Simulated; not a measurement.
Reactions of C₂H₂O₂ (`O=CC=O`).

Calculated with an electronic-structure code (gas phase, PBE0-D4/def2-TZVP geometries, no zero-point term in ΔE). CBS: MP2 limit from def2 TZ/QZ plus the TZ coupled-cluster correction, frozen cores. Small cases extrapolate CCSD(T) itself. DFT in def2-TZVPP. B3LYP here is the variant with VWN-RPA as its local correlation; programs differ in this. Open shells (•) are unrestricted, without spin–orbit coupling. Spin–orbit coupling would lower the free atoms: a little for C, O. One conformer a species, not always the lowest.

| reaction | r2SCAN-D4 (kJ/mol) | MP2/CBS(def2) (kJ/mol) | B2PLYP (kJ/mol) | B3LYP-D4 (kJ/mol) | CCSD(T)/CBS(def2) (kJ/mol) |
| --- | --- | --- | --- | --- | --- |
| `O=CC=O` → 2 C• + 2 H• + 2 O• | 2662 | 2750 | 2633 | 2650 | 2645 |
| `O=CC=O` + `COCO` → `COCOC=O` + `C=O` | -45 | -35 | -39 | -40 | -33 |
| `O=CC=O` + `BS` → `BSC=O` + `C=O` | -9 | -6 | -2 | -5 | -1 |
| `O=CC=O` + `O[SiH2][SiH3]` → `O=CO[SiH2][SiH3]` + `C=O` | -47 | -39 | -40 | -44 | -38 |
| `O=CC=O` + `C=CS` → `C=CSC=O` + `C=O` | -36 | -29 | -26 | -30 | -22 |

Largest T1 diagnostic: 0.018, for `BSC=O`.

Extrapolated directly: `O=CC=O` → 2 C• + 2 H• + 2 O•.

Wall times of runs on species here (4 to 12 atoms): PBE0-D4/def2-TZVPP single point (10 runs), 0.35 to 4.4 s each; PBE0-D4/def2-TZVP vibrational analysis (9 runs), 4 s to 3.2 min each. They ran on 2 to 4 threads of various AMD EPYC, Arm Neoverse and Intel Xeon processors (where recorded). Some hosts were shared with other jobs. The program was a development build.
